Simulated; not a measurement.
Species: the aluminium ion Al4+. Configuration: [He] 2s2 2p5.

All-electron calculation, scalar-relativistic Kohn-Sham, r2SCAN, spin-polarised, spherical densities, finite nucleus; open shells are filled with parallel spins first; meta-GGA in the generalised Kohn-Sham scheme; Fermi nuclear charge, rms radius 3.061 fm. Program: a radial shooting solver on a logarithmic mesh with Libxc functionals.

Energy parts (hartree):
part                      energy
total                 -236.38345
kinetic                236.92278
electron-nucleus      -542.38712
Hartree                 85.78634
exchange-correlation   -16.70545

Orbitals (lengths in bohr, moments of r in powers of bohr; r(max) is where P^2 peaks):
[
 {"orbital": "1s up", "occ.": "1", "eigenvalue (hartree)": "-58.86257", "r(max)": "0.07838", "<r^4>": "0.0009843", "<1/r>": "12.63"},
 {"orbital": "1s down", "occ.": "1", "eigenvalue (hartree)": "-58.79065", "r(max)": "0.07835", "<r^4>": "0.0009776", "<1/r>": "12.64"},
 {"orbital": "2s up", "occ.": "1", "eigenvalue (hartree)": "-6.66642", "r(max)": "0.4863", "<r^4>": "0.3300", "<1/r>": "2.440"},
 {"orbital": "2s down", "occ.": "1", "eigenvalue (hartree)": "-6.53149", "r(max)": "0.4884", "<r^4>": "0.3408", "<1/r>": "2.418"},
 {"orbital": "2p up", "occ.": "3", "eigenvalue (hartree)": "-5.22266", "r(max)": "0.4154", "<r^4>": "0.3295", "<1/r>": "2.326"},
 {"orbital": "2p down", "occ.": "2", "eigenvalue (hartree)": "-5.06624", "r(max)": "0.4189", "<r^4>": "0.3486", "<1/r>": "2.304"}
]

The highest occupied level is 2p down at -137.86 eV. Summed over all electrons, <r^2> = 2.891 bohr^2, which gives a Langevin (diamagnetic) susceptibility term of -2.29 x 10^-6 cm^3/mol. Spin moment in Bohr magnetons: 1. The density falls to 0.001 e/bohr^3 at r = 1.83 bohr. The spin density at the nucleus is -0.085 e/bohr^3 (1s -1.172, 2s 1.088). For comparison, the ionisation energy in NIST's Atomic Spectra Database is 153.83 eV (semi-empirical). In exact Kohn-Sham theory the highest level is minus the ionisation energy, but local and semilocal functionals leave it too shallow, through self-interaction and a potential that decays too fast; potentials with the right tail come closer. The electron density at the nucleus is 1505 e/bohr^3 (large components only).

The calculation behind this needed 0.1 s of wall time on one thread (processor not recorded).
